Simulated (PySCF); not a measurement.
Caution: the restricted solution is unstable towards spin-unrestricted or complex orbitals, so a lower solution exists and this singlet may not be the ground state. This singlet is an excited state, 1.06 eV above the relaxed triplet at the level frozen-core SC-NEVPT2@valence CASSCF/cc-pVTZ.

B3LYP has the VWN-RPA correlation part, as in Gaussian. 

## CN2, SMILES `[N]C#N` (excited singlet) (charge 0, multiplicity 1)

These are B3LYP-D3(BJ)/def2-TZVP (PySCF 2.14.0) values and carry that method's errors.

HOMO: -8.29 eV
dipole moment: 0.00 D
LUMO: -6.73 eV
HOMO–LUMO gap: 1.56 eV
total energy: -4013.67 eV
cost: around 5 core-seconds (rough)

```xyz
3

N      1.2109     0.1606     0.0000
C      0.0000     0.0001     0.0000
N     -1.2108    -0.1607     0.0000
```
Charge 0, spin multiplicity 1.
